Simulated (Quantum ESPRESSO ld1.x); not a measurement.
Cf I, 98 electrons, occupied as [Rn] 5f9.5 6d0.5 7s2 (fractional occupations, a model configuration).

All-electron calculation, scalar-relativistic Kohn-Sham, LDA (Slater exchange, Perdew-Wang correlation), spin-polarised, spherical densities, point nucleus; open shells are filled with parallel spins first. Program: ld1.x of Quantum ESPRESSO 7.5.

Energy parts (hartree):
| part | energy |
|---|---|
| total | -32929.765 |
| kinetic | 39984.900 |
| electron-nucleus | -84537.031 |
| Hartree | 12136.812 |
| exchange-correlation | -514.446 |

Orbitals (lengths in bohr, moments of r in powers of bohr):
orbital  occ.  eigenvalue (hartree)   <1/r>
1s up       1            -4988.3276   138.9
1s down     1            -4988.3276   138.9
2s up       1             -956.0612   32.73
2s down     1             -956.0597   32.73
2p up       3             -774.0849   26.20
2p down     3             -774.0835   26.20
3s up       1             -246.2277   11.97
3s down     1             -246.2068   11.97
3p up       3             -196.5200   10.16
3p down     3             -196.4981   10.16
3d up       5             -157.8353   9.353
3d down     5             -157.8173   9.354
4s up       1              -65.0156   5.242
4s down     1              -65.0000   5.242
4p up       3              -48.8398   4.518
4p down     3              -48.8253   4.518
4d up       5              -34.1262   4.078
4d down     5              -34.1102   4.078
4f up       7              -19.0477   3.741
4f down     7              -19.0255   3.741
5s up       1              -14.9223   2.416
5s down     1              -14.8560   2.420
5p up       3               -9.7638   2.056
5p down     3               -9.6819   2.061
5d up       5               -4.7789   1.723
5d down     5               -4.6853   1.726
5f up       7               -0.2692   1.157
5f down   2.5               -0.1797   1.140
6s up       1               -2.1845   1.028
6s down     1               -2.1000   1.022
6p up       3               -0.9761  0.7919
6p down     3               -0.9132  0.7809
6d up     0.5               -0.0635  0.4031
6d down     0               -0.0421  0.3693
7s up       1               -0.1738  0.3347
7s down     1               -0.1589  0.3249

The highest occupied level is 6d up at -1.728 eV. Summed over all electrons, <r^2> = 92.34 bohr^2, which gives a Langevin (diamagnetic) susceptibility term of -73.1 x 10^-6 cm^3/mol.

Run time: the calculation behind this needed 1.2 s (wall time) on one thread (processor not recorded).
